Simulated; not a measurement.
A set of 12 reactions (group exchange), with CCSD(T)/CBS values in kJ/mol:

| reaction | ΔE |
| --- | --- |
| `OCCCS` + `CC[SiH3]` → `OCCC[SiH3]` + `CCS` | -2.8 |
| `N[Si](O)(F)Cl` + `CCC(C)CC` → `CC[Si](N)(O)Cl` + `CCC(C)F` | 172.4 |
| `CB([SiH3])CF` + `CO[SiH3]` → `CO[SiH2][SiH3]` + `CBCF` | -11.1 |
| `O[SiH2][Si](O)(F)F` + CH₃NH₂ → `NC[SiH2]O` + `O[SiH](F)F` | -18.5 |
| `O=C/C=[CH]/[AlH2]` + `NN([SiH3])[SiH3]` → `[AlH2][N]([SiH3])[SiH3]` + `N/C=C/C=O` | -266.3 |
| `[Cl][SnH2][SeH]` + `[GaH3]` → `[GaH2][SeH]` + `[Cl][SnH3]` | -37.4 |
| `CC(F)(F)[SeH]` + BH₃ → `B[SeH]` + `CC(F)F` | -154.3 |
| `CNB(C)O` + `FCOC(F)(F)F` → `CB(O)OCF` + `CNC(F)(F)F` | -45.4 |
| `C=NC[TeH]` + SiH₄ → `[SiH3][TeH]` + `C=NC` | -86.9 |
| `[Cl][In]([Cl])[GeH3]` + `CCO` → `OC[CH2][GeH3]` + `[Cl][InH][Cl]` | 83.2 |
| `FB(F)S` + `FC#C[CH2][GeH3]` → `FB(S)[CH2][GeH3]` + `FC#CF` | 256.7 |
| `BO[C](=C)[GeH3]` + `[Cl][GeH3]` → `[Cl][GeH2][GeH3]` + `BOC=C` | -50.3 |

Computed with an electronic-structure code on PBE0-D4/def2-TZVP structures; ΔE is electronic, products minus reactants. CCSD(T)/CBS adds triple-zeta CCSD(T) − MP2 to the extrapolated MP2 energy (def2 sets, frozen cores). This one scheme is used for every species. Double bonds are as drawn, so ΔE can hold a change between cis and trans. Functionals use def2-TZVPP. B3LYP here is the variant with VWN-RPA as its local correlation; programs differ in this. def2 core potentials past Kr. For Ga, Ge, In, Se, Sn, Te outer-core shells are correlated without core-valence functions, which leaves a few kJ/mol of doubt a bond. Scalar relativity is left out up to krypton. Each species was taken in one conformer, which may not be the lowest.

(1) Give the mean, mean absolute and largest difference (level minus CCSD(T)/CBS, kJ/mol) for: PBE-D4, B3LYP-D4, ωB97X-V, PBE, PBE0, B3LYP, MP2/def2-TZVPP, SCS-MP2/def2-TZVPP, CCSD/def2-TZVPP, CCSD(T)/def2-TZVPP, HF/def2-QZVPP, SCS-MP2/def2-QZVPP, HF/CBS(def2), CCSD/CBS(def2). (An estimate is asked.)

The largest T1 diagnostic in the set is 0.016, for `N/C=C/C=O` (customary mark 0.02).

CCSD(T)/CBS is a level of theory with its own doubt, and the functionals carry their triple-zeta basis error, so these figures describe this set and don't rank the functionals.

## Answers

(1) The program gave:
```tsv
level	mean	mean absolute	largest
PBE-D4	-3.0	8.2	-23.6
B3LYP-D4	-1.3	5.1	-14.8
ωB97X-V	-1.9	3.9	-13.5
PBE	-3.7	9.0	-26.0
PBE0	-4.2	7.9	-17.5
B3LYP	-2.3	6.0	-18.2
MP2/def2-TZVPP	-0.2	4.1	-11.0
SCS-MP2/def2-TZVPP	0.5	2.9	-6.0
CCSD/def2-TZVPP	-0.9	2.1	-7.9
CCSD(T)/def2-TZVPP	-0.5	2.1	-7.8
HF/def2-QZVPP	-1.9	5.0	-19.0
SCS-MP2/def2-QZVPP	0.8	2.6	6.2
HF/CBS(def2)	-1.8	5.0	-19.0
CCSD/CBS(def2)	-0.4	1.2	-4.8
```

Wall times of runs on species here (4 to 20 atoms): PBE-D4/def2-TZVPP single point (48 runs), 0.6 to 7.5 s each on 2 to 4 threads, plus one NVIDIA H100 GPU for one of the runs; wB97X-V/def2-TZVPP single point (48 runs), 1.3 to 22 s each on 2 to 4 threads, plus one NVIDIA H100 GPU for one of the runs; PBE0-D4/def2-TZVP relaxation (48 runs), 2 s to 1.8 min each on 2 to 4 threads, plus one NVIDIA H100 GPU for 2 of the runs; PBE0-D4/def2-TZVP vibrational analysis (37 runs), 3.5 s to 3.7 min each on 2 to 4 threads, plus one NVIDIA H100 GPU for one of the runs. They ran on various AMD EPYC, Arm Neoverse and Intel Xeon processors (where recorded). Some hosts and some GPUs were shared with other jobs. The program was a development build.
